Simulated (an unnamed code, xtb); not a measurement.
Species: C4H5 (charge 0, doublet). It need not be the lowest isomer of its formula. SMILES: CC1=[C]C1
Geometry from a B3LYP-D3(BJ)/def2-TZVP (unnamed code) optimisation:
```
C
C 1 1.2736
C 1 1.4629 2 162.35
H 3 1.0922 1 109.86 2 0.00
H 3 1.0926 4 108.41 1 -121.58
H 3 1.0926 4 108.41 5 -116.84
C 2 1.4831 1 71.39 3 180.00
H 7 1.0882 2 120.64 1 -101.57
H 7 1.0882 8 114.89 2 158.12
```
Charge 0, spin multiplicity 2.

Harmonic wavenumbers from GFN2-xTB (xtb, at its own minimum), cm⁻¹: 98, 291, 297, 653, 695, 955, 985, 995, 1030, 1039, 1144, 1384, 1451, 1455, 1460, 1941, 2980, 2990, 3011, 3015, 3019.

### Question
Give the harmonic wavenumbers at B3LYP-D3(BJ)/def2-TZVP (unnamed code, finite differences of forces, unscaled).

### Answer
159, 291, 295, 581, 731, 933, 984, 1036, 1037, 1057, 1101, 1408, 1468, 1479, 1509, 1916, 3024, 3054, 3079, 3092, 3129 cm⁻¹. Zero-point energy 44.8 kcal/mol.

### Question
From these and the geometry, give the ideal-gas thermochemistry at 298.15 K and 1 atm (rigid rotor, harmonic oscillator).

### Answer
Point group Cs, rotational symmetry number 1. Rotational constants 24.01, 6.372, 5.386 GHz. S(trans) 37.83, S(rot) 23.48, S(vib) 6.80, S(elec, spin only) 1.38, S 69.5 cal/(mol K). H(298) - H(0) 3.62 kcal/mol; G - E(el) 27.7 kcal/mol.
